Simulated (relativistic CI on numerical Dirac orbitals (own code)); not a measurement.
## Slater and spin-orbit integrals, Fr XXXIX

Computed by Dirac-Coulomb-Breit CI, orbitals from a KLI potential per configuration, model QED (radiative potential, 1s self-energy scaled to tabulated hydrogen-like ionisation energies), unscaled Slater integrals (own radial code, finite nucleus).

Slater integrals F^k, G^k are unscaled and averaged over j, outside the closed core [Ar] 3d10; ζ comes from projecting the Hamiltonian with its Breit term on Σ l·s of the shell.

- 4s2 4p6 4d10 4f3: F^2(4f,4f) = 317970, F^4(4f,4f) = 208080, F^6(4f,4f) = 152440, ζ(4f) = 23631 cm⁻¹; <r>(4f) = 0.3328, <r^2>(4f) = 0.1262 (bohr units).
- 4s2 4p6 4d9 4f4: ζ(4d) = 122270, F^2(4f,4f) = 317460, F^4(4f,4f) = 207730, F^6(4f,4f) = 152180, F^2(4d,4f) = 284130, F^4(4d,4f) = 184710, G^1(4d,4f) = 292700, G^3(4d,4f) = 201460, G^5(4d,4f) = 147900, ζ(4f) = 23447 cm⁻¹; <r>(4d) = 0.3544, <r^2>(4d) = 0.1438, <r>(4f) = 0.3333, <r^2>(4f) = 0.1265 (bohr units).
- 4s2 4p6 4d10 4f2 5s: F^2(4f,4f) = 320500, F^4(4f,4f) = 209840, F^6(4f,4f) = 153760, ζ(4f) = 24069, G^3(4f,5s) = 41157 cm⁻¹; <r>(4f) = 0.3306, <r^2>(4f) = 0.1245, <r>(5s) = 0.5994, <r^2>(5s) = 0.401 (bohr units).

Averages of the first 10 configurations, taken without configuration mixing, which lowers the lowest level and can move excited configurations by several eV; other configurations of the list can lie among them:

```
        Configuration  Parity  States  Average energy above the lowest level (eV)
     4s2 4p6 4d10 4f3     odd     364                                        26.0
      4s2 4p6 4d9 4f4    even   10010                                       326.9
  4s2 4p6 4d10 4f2 5s    even     182                                       327.9
     4s2 4p5 4d10 4f4     odd    6006                                       653.2
  4s2 4p6 4d10 4f2 5p     odd     546                                       440.8
  4s2 4p6 4d10 4f 5s2     odd      14                                       644.1
4s2 4p6 4d10 4f 5s 5p    even     168                                       753.3
      4s 4p6 4d10 4f4    even    2002                                       930.2
  4s2 4p6 4d10 4f2 5d    even     910                                       575.2
   4s2 4p6 4d9 4f3 5s     odd    7280                                       625.5
```

The run behind this took 3.2 s on one thread (processor not recorded).
